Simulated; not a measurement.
Match the barriers

Saddle point of CH7ClOSi, closed shell (CH₅ClOSi ([CH3][O][SiH2][Cl]) + H₂ → CH₆OSi ([CH3][O][SiH3]) + HCl; bonds formed: Si1–H8, Cl2–H7; bonds broken: Si1–Cl2, H7–H8), PBE0-D4/def2-TZVP structure:

Si1  (0.851, -0.410, -0.327)
Cl2  (2.391, -1.822, 1.034)
O3  (-0.551, 0.195, -0.938)
C4  (-1.359, 1.131, -0.264)
H5  (1.315, -1.213, -1.459)
H6  (1.525, 0.726, 0.324)
H7  (0.694, -1.547, 1.067)
H8  (-0.113, -1.214, 0.837)
H9  (-0.758, 1.905, 0.228)
H10  (-1.981, 0.639, 0.492)
H11  (-2.015, 1.609, -0.993)
(Å)

Basis: def2-TZVPP, with def2-QZVPP for the basis limit; cores frozen in the correlated methods. Extrapolation: Hartree–Fock as exp(−7.88 √X), correlation as X^−2.97. Four methods, as single points on the PBE0-D4 structures, gave these electronic barriers from the start structure: 151.3, 199.6, 226.0, 274.5 kJ/mol.

(1) The methods were, in alphabetical order, CCSD(T), HF, r2SCAN-D4, SPW92. Which gave which? (Judge from chemistry; the calculation decides.)

The T1 diagnostic stays at or below 0.013.

Results:

(1) Computed: SPW92 151.3; r2SCAN-D4 199.6; CCSD(T) 226.0; HF 274.5 kJ/mol. For comparison, CCSD(T) at an estimated basis limit (MP2 extrapolated from triple and quadruple zeta, plus CCSD(T) − MP2 in triple zeta) gives 221.3 kJ/mol.

Labels in which every atom is bracketed show which atoms are joined, not bond orders.

For scale, one of the runs: CCSD(T)/def2-TZVPP, 244 basis functions, launched by `dft run in.yaml --threads 4 --pin off --events-out ev --progress --plain --max-ram 9574MiB`. Time: 2.2 min of wall clock on 4 CPU threads of an AMD EPYC 7R43; the host was shared. Peak host memory: 4.7 GiB.
